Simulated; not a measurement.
Values are calculated unless marked as measured or tabulated.
Q: Coulomb parameter of the 5f shell of the californium ion Cf3+ in the model configuration [Rn] 5f8 7p1, as a second difference U = [E(n + 1) + E(n - 1) - 2 E(n)] / (1)^2 with all orbitals relaxed. "Bare": the charge of the atom changes with n. "Screened": the 7p shell takes up the change at fixed total charge, which measures U(5f,5f) + U(7p,7p) - 2 U(5f,7p). Code: a radial shooting solver on a logarithmic mesh with Libxc functionals. Model: Dirac Kohn-Sham, LDA (Slater exchange, Perdew-Wang correlation), spin-unpolarised, spherical densities, finite nucleus; open shells are shared between the two j in proportion to 2j + 1; Fermi nuclear charge, rms radius 5.84 fm (estimated from 0.836 A^(1/3) + 0.57 fm). Estimate both.

A: U(bare) = 15.805 eV, U(screened by 7p) = 5.873 eV.

Cost: 5 timed runs behind this took 0.15 to 0.17 s of wall time each (median 0.16 s), on one thread (processor not recorded).
